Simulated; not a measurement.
Rg CVI, 6 electrons, occupied as [He] 2s2 2p2 (not the ground configuration).

All-electron calculation, scalar-relativistic Kohn-Sham, PBE, spin-polarised, spherical densities, point nucleus; open shells are filled with parallel spins first (spin-orbit coupling, left out, can overturn this in heavy ions). Program: a radial shooting solver on a logarithmic mesh with Libxc functionals.

Energy parts (eV):
total: -613848.21
kinetic: 975209.53
electron-nucleus: -1601579.02
Hartree: 17216.02
exchange-correlation: -4694.74

Orbitals (lengths in bohr, moments of r in powers of bohr):
| orbital | occ. | eigenvalue (eV) | <r> |
|---|---|---|---|
| 1s up | 1 | -204329.9 | 0.009870 |
| 1s down | 1 | -204272.8 | 0.009867 |
| 2s up | 1 | -52163.01 | 0.04069 |
| 2s down | 1 | -52038.39 | 0.04073 |
| 2p up | 2 | -42557.07 | 0.04061 |
| 2p down | 0 | -42426.81 | 0.04066 |
| 3s up | 0 | -21421.17 | 0.09962 |
| 3s down | 0 | -21378.89 | 0.09973 |
| 3p up | 0 | -18623.73 | 0.1052 |
| 3p down | 0 | -18582.15 | 0.1053 |
| 3d up | 0 | -17404.22 | 0.09412 |
| 3d down | 0 | -17357.22 | 0.09433 |

The highest occupied level is 2p up at -42557 eV. Summed over all electrons, <r^2> = 0.008317 bohr^2, which gives a Langevin (diamagnetic) susceptibility term of -0.00659 x 10^-6 cm^3/mol. The density falls to 0.001 e/bohr^3 at r = 0.20 bohr. Spin moment in Bohr magnetons: 2.

The calculation behind this took 0.11 s of wall time on one thread (processor not recorded).
